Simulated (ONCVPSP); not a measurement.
How hard is this einsteinium ONCV potential?

- Element: einsteinium (Es)
- Generator: ONCVPSP 4.0.1
- Type: optimised norm-conserving Vanderbilt (ONCV)
- Functional: revPBE
- Relativity: non-relativistic
- Frozen core: [Rn]
- Valence charge: 13
- Reference configuration: 5f11 7s1.5 7p0.5
- Partial waves: 7s: rc 4.00 bohr, ncon 5, nbas 9, qcut 1.8 1/bohr, 2 projectors, debl 2.2 Ha; 7p: rc 3.55 bohr, ncon 4, nbas 7, qcut 2.1 1/bohr, 3 projectors, debl 1.6 Ha; d scattering state at 0.35 Ha: rc 3.55 bohr, ncon 4, nbas 7, qcut 3.1 1/bohr, 2 projectors, debl 1 Ha; 5f: rc 1.15 bohr, ncon 4, nbas 8, qcut 12.7 1/bohr, 2 projectors, debl 0.6 Ha
- Local potential: polynomial inside 0.80 bohr (lpopt 5, dvloc0 4 Ha)
- Core correction: none

In the d channel the program set the typed energies aside and used -0.099, 0.901 Ha.

Problem. For each optimised wave give the share of its norm inside rc, the residual kinetic energy above qcut (Ha) and the cutoffs (Ha) for errors of 10, 1, 0.1 and 0.01 mHa per electron.

Solution.

```json
{"wave": "7s", "norm inside rc": "0.376", "residual KE": "2.2e-04", "10 mHa": "0.7", "1 mHa": "1.3", "0.1 mHa": "2.1", "0.01 mHa": "10.9"}
{"wave": "s projector 2", "norm inside rc": "0.253", "residual KE": "3.9e-01", "10 mHa": "9.8", "1 mHa": "16.4", "0.1 mHa": "18.6", "0.01 mHa": "20.1"}
{"wave": "7p", "norm inside rc": "0.091", "residual KE": "8.1e-04", "10 mHa": "0.3", "1 mHa": "1.6", "0.1 mHa": "10.1", "0.01 mHa": "12.2"}
{"wave": "p projector 2", "norm inside rc": "0.211", "residual KE": "1.3e-01", "10 mHa": "13.5", "1 mHa": "16.6", "0.1 mHa": "22.5", "0.01 mHa": "34.2"}
{"wave": "p projector 3", "norm inside rc": "0.167", "residual KE": "5.8e-01", "10 mHa": "6.1", "1 mHa": "20.1", "0.1 mHa": "24.1", "0.01 mHa": "34.8"}
{"wave": "d projector 1", "norm inside rc": "0.691", "residual KE": "5.9e-04", "10 mHa": "3.4", "1 mHa": "4.6", "0.1 mHa": "10.7", "0.01 mHa": "13.8"}
{"wave": "d projector 2", "norm inside rc": "0.267", "residual KE": "5.7e-03", "10 mHa": "4.4", "1 mHa": "6.8", "0.1 mHa": "15.4", "0.01 mHa": "18.2"}
{"wave": "5f", "norm inside rc": "0.666", "residual KE": "1.1e-04", "10 mHa": "61.1", "1 mHa": "71.6", "0.1 mHa": "82.7", "0.01 mHa": "195.9"}
{"wave": "f projector 2", "norm inside rc": "0.001", "residual KE": "2.0e-07", "10 mHa": "10.9", "1 mHa": "34.7", "0.1 mHa": "51.9", "0.01 mHa": "64.7"}
```

The occupied waves need 72 Ha and 83 Ha for 1 and 0.1 mHa. Rows with under 1 % of the norm inside rc give no meaningful cutoff. Note: ghosts flagged at negative energy: s at -648.0 eV, s at -138.5 eV, p at -148.7 eV, p at -2.20 eV, d at -154.0 eV; GHOST(+) flagged for s at 48.4 eV, p at 218.1 eV. A true bound ghost makes a file unfit for plane-wave use.

Time and hardware: the ONCVPSP run behind this took 7.5 s of wall time on one thread (processor not recorded).
